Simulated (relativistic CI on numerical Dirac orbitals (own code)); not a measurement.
## Th XXI: sensitivity of the levels to the model

Base calculation: Dirac-Coulomb-Breit CI, separate exchange-only KLI orbitals for each configuration, model QED (radiative potential, 1s self-energy scaled to tabulated hydrogen-like ionisation energies), unscaled Slater integrals.

Configurations in the expansion (outside the closed core [Kr] 4d10 4f14): 5s2.5p6.5d2, 5s2.5p6.5d.5f, 5s2.5p5.5d3, 5s2.5p6.5d.6s, 5s2.5p6.5d.5g, 5s.5p6.5d3, 5s2.5p5.5d2.5f, 5s2.5p6.5d.6p, 5s2.5p6.5f.6s, 5s2.5p6.6s.6p, 5s2.5p6.5d.6d, 5s.5p6.5d2.5f, 5s2.5p5.5d2.5g, 5s2.5p5.5d2.6s, 5s2.5p6.5d.7s, 5s2.5p6.5f.5g, 5s2.5p6.5d.6f, 5s.5p6.5d2.5g, 5s2.5p5.5d2.6p, 5s2.5p6.5d.7p, 5s2.5p6.5g.6p, 5s2.5p6.5f2, 5s2.5p5.5f3, 5s2.5p6.6s2, 5s2.5p5.5f.6s2, 5s2.5p6.5g2, 5s2.5p5.5f.5g2, 5p6.5d4, 5p5.5d5, 5p5.5d4.5f, 5s2.5p6.5f.6p, 5s2.5p5.5f2.6p, 5s2.5p6.6p2, 5s2.5p5.5f.6p2, 5s2.5p6.5g.6s, 5s2.5p5.5f.5g.6s. Double excitations out of closed p, d and f shells are left out; levels of such configurations are missing from the list, as are those of other unlisted configurations, and high levels can miss mixing partners. These lack a partner that the ground configuration has and come out too high: 5s.5p6.5d2.5f, 5s2.5p5.5d2.5g, 5s2.5p5.5d2.6s, 5s.5p6.5d2.5g, 5s2.5p5.5d2.6p.

The lowest level and the first level of each name with at least 55 % of one term (blank where a level has no safe partner in the second run):

```
             Level  Base (cm⁻¹)  Shift (cm⁻¹)
  5s2.5p6.5d2 3F_2            0             0
  5s2.5p6.5d2 3P_0        36730            -8
  5s2.5p6.5d2 3F_3        66514           -28
  5s2.5p6.5d2 1G_4        88938           -30
  5s2.5p6.5d2 3P_1        89647           -28
  5s2.5p6.5d2 3F_4       148156           -58
  5s2.5p6.5d2 1S_0       206634           -81
 5s2.5p5.5d3 5D°_0       760030          -677
 5s2.5p5.5d3 3P°_1       898332          -635
 5s2.5p5.5d3 3I°_7       903343          -626
5s2.5p6.5d.6s 3D_1       915889          -793
5s2.5p6.5d.6s 3D_2       919888          -769
```

At this charge energies of transitions that change n are usually good to better than 1 %, and those within a shell (Δn = 0) to a few per cent. Terms inside the open d or f shell come out 10 to 20 % too wide with unscaled integrals.

**Question.** One thing was changed in a second run, which moved the levels as shown. Which?
A. configuration mixing switched off
B. one mean potential for all configurations
C. QED terms removed
D. Breit term removed
E. only the first 3 configurations

**Answer.** B. One mean potential for all configurations. One potential for all configurations removes the relaxation of the orbitals, which moves whole configurations and changes the integrals a little.

LS names give the leading component of a level, which can be under half, so a name can repeat, a term be missing and a line seem to break the LS rules.

Of two timed runs behind this, the shorter needed 8.6 s of wall time and the longer 11 s, on one thread of Arm Neoverse V1. The hosts were shared, so the times are rough.
